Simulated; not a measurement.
The californium ion Cf89+, configuration [He] 2s2 2p5 (the NIST ground configuration).

Calculated with a radial shooting solver on a logarithmic mesh with Libxc functionals: Dirac Kohn-Sham, PBE, spin-unpolarised, spherical densities, point nucleus; open shells are shared between the two j in proportion to 2j + 1.

Energy parts (eV):
| part | energy |
|---|---|
| total | -544466.39 |
| kinetic | 752439.00 |
| electron-nucleus | -1318984.43 |
| Hartree | 27211.66 |
| exchange-correlation | -5132.63 |

Orbitals (lengths in bohr, moments of r in powers of bohr):
orbital,occ.,eigenvalue (eV),<r>
1s1/2,2,-145881.3,0.01235
2s1/2,2,-35528.09,0.05019
2p1/2,1.66667,-34850.72,0.04018
2p3/2,3.33333,-29345.81,0.05079
3s1/2,0,-14682.83,0.1225
3p1/2,0,-14457.73,0.1133
3p3/2,0,-12892.18,0.1289

The highest occupied level is 2p3/2 at -29346 eV. The density falls to 0.001 e/bohr^3 at r = 0.24 bohr. Summed over all electrons, <r^2> = 0.02042 bohr^2, which gives a Langevin (diamagnetic) susceptibility term of -0.0162 x 10^-6 cm^3/mol.

The calculation behind this took 0.04 s on one thread (processor not recorded).
